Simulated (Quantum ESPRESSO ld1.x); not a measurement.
The numbers below are computed, except where a source is named.
All-electron atom: Cf+ in [Rn] 5f10.5 7s0.5 (fractional occupations, a model configuration).

Level of theory: scalar-relativistic Kohn-Sham, LDA (Slater exchange, Perdew-Wang correlation), spin-polarised, spherical densities, point nucleus; open shells are filled with parallel spins first (ld1.x of Quantum ESPRESSO 7.5).

Energy parts (hartree):
total: -32929.554
kinetic: 39984.319
electron-nucleus: -84531.087
Hartree: 12131.768
exchange-correlation: -514.554

Orbitals (lengths in bohr, moments of r in powers of bohr; r(max) is where P^2 peaks; r(90%) holds 90 % of the orbital's charge):
orbital  occ.  eigenvalue (hartree)       <r^4>      <r^2>    r(max)  r(90%)
1s up       1              -4988.38   1.381e-07  0.0002172  0.007190  0.0231
1s down     1              -4988.38   1.381e-07  0.0002172  0.007190  0.0231
2s up       1              -956.107  0.00001831   0.003219   0.04364  0.0814
2s down     1              -956.106  0.00001831   0.003219   0.04364  0.0814
2p up       3              -774.131  0.00001796   0.002993   0.03807  0.0809
2p down     3              -774.130  0.00001796   0.002993   0.03807  0.0809
3s up       1              -246.261   0.0006450    0.02066    0.1241   0.197
3s down     1              -246.246   0.0006450    0.02066    0.1241   0.197
3p up       3              -196.554   0.0008133    0.02280    0.1287   0.210
3p down     3              -196.537   0.0008132    0.02280    0.1287   0.210
3d up       5              -157.870   0.0006334    0.01909    0.1055   0.198
3d down     5              -157.857   0.0006334    0.01909    0.1055   0.198
4s up       1              -65.0509     0.01263    0.09408    0.2755   0.413
4s down     1              -65.0394     0.01263    0.09409    0.2755   0.413
4p up       3              -48.8755     0.01823     0.1121    0.2980   0.453
4p down     3              -48.8648     0.01822     0.1121    0.2980   0.453
4d up       5              -34.1616     0.02247     0.1213    0.3004   0.479
4d down     5              -34.1498     0.02245     0.1213    0.3005   0.479
4f up       7              -19.0814     0.02341     0.1160    0.2574   0.485
4f down     7              -19.0650     0.02336     0.1159    0.2575   0.485
5s up       1              -14.9527      0.2096     0.3873    0.5627   0.830
5s down     1              -14.9038      0.2088     0.3866    0.5623   0.829
5p up       3              -9.79511      0.3559     0.5000    0.6297   0.948
5p down     3              -9.73452      0.3545     0.4989    0.6291   0.947
5d up       5              -4.81516      0.6995     0.6811    0.7044    1.13
5d down     5              -4.74564      0.6982     0.6799    0.7034    1.12
5f up       7              -0.33885       9.251      1.882    0.8752    2.00
5f down   3.5              -0.27326       11.49      2.013    0.8752    2.07
6s up       1              -2.26742       5.249      1.901     1.186    1.86
6s down     1              -2.20458       5.360      1.919     1.188    1.87
6p up       3              -1.09112       15.29      3.149     1.449    2.43
6p down     3              -1.04430       15.89      3.204     1.456    2.46
7s up     0.5              -0.33713       316.2      14.51     3.128    5.22
7s down     0              -0.31478       345.2      15.07     3.156    5.33

The highest occupied level is 5f down at -7.436 eV. The configuration is held as typed, so some empty levels lie below it. The density falls to 0.001 e/bohr^3 at r = 4.14 bohr.

Cost: the run behind this took 1 s of wall time on one thread (processor not recorded).
